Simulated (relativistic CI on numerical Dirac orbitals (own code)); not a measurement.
# Energy levels of Db²³⁺

Calculated at this level of theory: Dirac-Coulomb-Breit CI, KLI orbitals optimised for each configuration, model QED (radiative potential, 1s self-energy scaled to tabulated hydrogen-like ionisation energies), unscaled Slater integrals (own radial code, finite nucleus).

CI space (outside the closed core [Xe] 4f14): 5d¹⁰5f²6s², 5d¹⁰5f³6s, 5d¹⁰5f²6s6p, 5d¹⁰5f6s²6p, 5d¹⁰5f²6s6d, 5d¹⁰5f6s6p², 5d¹⁰5f6s²5g, 5d⁹5f³6s², 5d¹⁰5f³6d, 5d¹⁰5f6s²6d, 5d¹⁰5f²6s6f, 5d¹⁰6s²6p², 5d¹⁰6s6p³, 5d¹⁰6s6p²6d, 5d¹⁰6s²6d², 5d¹⁰6s6p6d², 5d¹⁰6s6d³. Double excitations out of closed p, d and f shells are left out; levels of such configurations are missing from the list, as are those of other unlisted configurations, and high levels can miss mixing partners.

The lowest level is 5d¹⁰5f²6s² ³H4, with 82 % of that term; Hund's rules for 5d¹⁰5f²6s² give ³H with J = 4, in agreement.

| No. | Configuration | Term | J | E (cm⁻¹) | % | Landé g |
| --- | --- | --- | --- | --- | --- | --- |
| 1 | 5d¹⁰5f²6s² | ³H | 4 | 0.0 | 82 | 0.837 |
| 2 | 5d¹⁰5f²6s² | ³F | 2 | 14015.0 | 76 | 0.756 |
| 3 | 5d¹⁰5f²6s² | ³H | 5 | 37549.5 | 100 | 1.031 |
| 4 | 5d¹⁰5f²6s² | ¹G | 4 | 45300.5 | 45 | 1.068 |
| 5 | 5d¹⁰5f²6s² | ³F | 3 | 46023.2 | 100 | 1.081 |
| 6 | 5f³(4I°)6s | ⁵I° | 4 | 47227.6 | 75 | 0.653 |
| 7 | 5d¹⁰5f²6s² | ³P | 0 | 53200.9 | 82 |  |
| 8 | 5f³(4I°)6s | ⁵I° | 5 | 57996.2 | 53 | 0.935 |
| 9 | 5d¹⁰5f²6s² | ³H | 6 | 61528.6 | 66 | 1.107 |
| 10 | 5d¹⁰5f²6s² | ³P | 2 | 67286.3 | 46 | 1.163 |
| 11 | 5f³(4F°)6s | ⁵F° | 1 | 74413.6 | 55 | 0.300 |
| 12 | 5d¹⁰5f²6s² | ³P | 1 | 77347.7 | 100 | 1.499 |
| 13 | 5f³(4F°)6s | ⁵F° | 2 | 79019.2 | 35 | 1.158 |
| 14 | 5f³(4I°)6s | ⁵I° | 6 | 84118.6 | 82 | 1.070 |
| 15 | 5d¹⁰5f²6s² | ³F | 4 | 86579.2 | 58 | 1.139 |
| 16 | 5f³(4G°)6s | ⁵G° | 2 | 88418.2 | 65 | 0.523 |
| 17 | 5f³(4I°)6s | ⁵I° | 5 | 89908.6 | 41 | 0.958 |
| 18 | 5d¹⁰5f²6s² | ¹I | 6 | 90853.8 | 66 | 1.055 |
| 19 | 5f³(4G°)6s | ⁵G° | 3 | 94063.5 | 33 | 1.074 |
| 20 | 5f³(2G°)6s | ³G° | 4 | 99882.9 | 32 | 0.977 |
| 21 | 5f³(4S°)6s | ⁵S° | 2 | 101985.0 | 37 | 1.428 |
| 22 | 5f³(4I°)6s | ⁵I° | 7 | 102072.9 | 70 | 1.135 |
| 23 | 5f³(4F°)6s | ⁵F° | 3 | 103295.2 | 45 | 1.069 |
| 24 | 5f³(4I°)6s | ³I° | 5 | 104866.8 | 43 | 1.064 |
| 25 | 5d¹⁰5f²6s² | ³P | 2 | 110226.7 | 52 | 1.242 |
| 26 | 5f³(4F°)6s | ⁵F° | 4 | 112705.0 | 48 | 1.160 |
| 27 | 5f³(2K°)6s | ³K° | 6 | 113272.3 | 53 | 0.944 |
| 28 | 5f³(4F°)6s | ⁵F° | 1 | 114430.8 | 27 | 1.053 |
| 29 | 5f³(4I°)6s | ⁵I° | 8 | 115632.0 | 49 | 1.168 |
| 30 | 5f³(4F°)6s | ³F° | 2 | 115942.0 | 30 | 1.099 |

Energies count from the lowest computed level; ° marks odd parity. Percentages are summed over parent terms; the parents shown are those of the largest component, closed shells are left out there.

The mean weight of the leading LS term, summed over parents, in these 30 levels is 58 %, and that of the leading jj configuration (from the same eigenvectors) 87 %, so jj coupling describes them better and the LS labels are nominal.

At this charge transitions that keep the count of f electrons are usually good to a few per cent. Terms inside the open d or f shell come out 10 to 20 % too wide with unscaled integrals. Levels that differ in their count of f electrons can be misplaced by several ten thousand cm⁻¹, since the correlation energy of f electrons is missing or only estimated; rates across such gaps can be off by orders of magnitude.

LS names give the leading component of a level, which can be under half, so a name can repeat, a term be missing and a line seem to break the LS rules.

Run time: the run behind this needed 3.7 s on one thread of Arm Neoverse N1. The host was shared with other jobs.
